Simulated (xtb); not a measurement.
Intended: H4P2, triplet, geometry from GFN2-xTB (a higher spin typed on purpose: for a closed-shell molecule this is an excited state), atoms displaced at random by about 0.06 Å a coordinate, GFN2-xTB in xtb 6.7.1.

Input for xtb:
```
$ xtb mol.xyz --gfn 2 --chrg 0 --uhf 2 --opt --alpb methnol --json

# file mol.xyz
6

P     -1.23034232    -0.18310756     0.29477096
P      1.17815663     0.22185890    -0.22292114
H     -1.63200361     1.07224768    -0.19351220
H     -1.41939365    -0.84860467    -0.83154016
H      1.51707481    -0.79726944     0.48171359
H      2.46313360     0.40740332    -0.77467069
```

It wrote (shortened):

```
   ID    Z sym.   atoms
    1   15 P      1, 2
    2    1 H      3-6

           -------------------------------------------------
          |                Calculation Setup                |
           -------------------------------------------------

########################################################################
[ERROR] Program stopped due to fatal error
-2- Could not setup defaults
-1- solv_model_loadInternalParam: solvent: 'methnol' is not parametrized
########################################################################
```

Why isn't this the intended calculation, and what should change?

The solvent name is misspelt. The program stops before any SCF cycle: `-1- solv_model_loadInternalParam: solvent: 'methnol' is not parametrized`. Mend: a solvent from the ALPB list, or none as in the mended run.
```diff
-$ xtb mol.xyz --gfn 2 --chrg 0 --uhf 2 --opt --alpb methnol --json
+$ xtb mol.xyz --gfn 2 --chrg 0 --uhf 2 --opt --json
```
The mended run converges to -6.96143 Eh.
